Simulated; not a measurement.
Species: Fl. Configuration: [Rn] 5f14 6d10 7s2 7p2 (a chosen configuration; the ground configuration is not known).

Calculated with a radial shooting solver on a logarithmic mesh with Libxc functionals: non-relativistic Kohn-Sham, r2SCAN, spin-polarised, spherical densities, point nucleus; open shells are filled with parallel spins first (spin-orbit coupling, left out, can overturn this in heavy ions); meta-GGA in the generalised Kohn-Sham scheme; relativity is left out, which matters for an element this heavy.

Energy parts (eV):
| part | energy |
|---|---|
| total | -1161857.51 |
| kinetic | 1161672.50 |
| electron-nucleus | -2752158.43 |
| Hartree | 445442.85 |
| exchange-correlation | -16814.43 |

Orbitals (lengths in bohr, moments of r in powers of bohr; <r^-3> diverges for s and p1/2):
| orbital | occ. | eigenvalue (eV) | <r^2> | <r^-3> | <r> |
|---|---|---|---|---|---|
| 1s up | 1 | -156924.4 | 0.0002343 | - | 0.01325 |
| 1s down | 1 | -156924.4 | 0.0002343 | - | 0.01325 |
| 2s up | 1 | -28481.82 | 0.003542 | - | 0.05501 |
| 2s down | 1 | -28481.82 | 0.003542 | - | 0.05501 |
| 2p up | 3 | -27739.69 | 0.002587 | 54900 | 0.04629 |
| 2p down | 3 | -27739.68 | 0.002587 | 54900 | 0.04629 |
| 3s up | 1 | -7742.032 | 0.02067 | - | 0.1347 |
| 3s down | 1 | -7742.031 | 0.02067 | - | 0.1347 |
| 3p up | 3 | -7362.616 | 0.01867 | 13010 | 0.1272 |
| 3p down | 3 | -7362.610 | 0.01867 | 13010 | 0.1272 |
| 3d up | 5 | -6653.804 | 0.01387 | 2417 | 0.1093 |
| 3d down | 5 | -6653.797 | 0.01387 | 2417 | 0.1093 |
| 4s up | 1 | -2219.707 | 0.08614 | - | 0.2769 |
| 4s down | 1 | -2219.699 | 0.08614 | - | 0.2769 |
| 4p up | 3 | -2031.159 | 0.08476 | 3734 | 0.2737 |
| 4p down | 3 | -2031.149 | 0.08476 | 3734 | 0.2737 |
| 4d up | 5 | -1676.893 | 0.08022 | 654.1 | 0.2647 |
| 4d down | 5 | -1676.883 | 0.08022 | 654.1 | 0.2647 |
| 4f up | 7 | -1178.591 | 0.06779 | 186.6 | 0.2431 |
| 4f down | 7 | -1178.581 | 0.06779 | 186.6 | 0.2431 |
| 5s up | 1 | -562.5427 | 0.3237 | - | 0.5389 |
| 5s down | 1 | -562.5195 | 0.3236 | - | 0.5389 |
| 5p up | 3 | -478.4917 | 0.3391 | 1058 | 0.5505 |
| 5p down | 3 | -478.4674 | 0.3391 | 1058 | 0.5505 |
| 5d up | 5 | -325.3038 | 0.3769 | 167.7 | 0.5778 |
| 5d down | 5 | -325.2765 | 0.3769 | 167.7 | 0.5778 |
| 5f up | 7 | -127.8282 | 0.4818 | 37.49 | 0.6463 |
| 5f down | 7 | -127.7913 | 0.4817 | 37.50 | 0.6462 |
| 6s up | 1 | -98.5156 | 1.381 | - | 1.115 |
| 6s down | 1 | -98.4582 | 1.382 | - | 1.115 |
| 6p up | 3 | -69.7073 | 1.605 | 215.0 | 1.199 |
| 6p down | 3 | -69.6653 | 1.604 | 214.7 | 1.199 |
| 6d up | 5 | -23.5272 | 2.539 | 23.79 | 1.490 |
| 6d down | 5 | -23.4109 | 2.496 | 23.98 | 1.480 |
| 7s up | 1 | -9.3475 | 9.794 | - | 2.947 |
| 7s down | 1 | -7.8905 | 9.360 | - | 2.880 |
| 7p up | 2 | -4.1931 | 14.92 | 16.39 | 3.621 |
| 7p down | 0 | -2.4353 | 13.58 | 18.64 | 3.465 |

The highest occupied level is 7p up at -4.193 eV. The density falls to 0.001 e/bohr^3 at r = 5.11 bohr. The electron density at the nucleus is 1.077e+06 e/bohr^3. Summed over all electrons, <r^2> = 102.5 bohr^2, which gives a Langevin (diamagnetic) susceptibility term of -81.2 x 10^-6 cm^3/mol.

Time and hardware: the calculation behind this needed 0.27 s of wall time on one thread (processor not recorded).
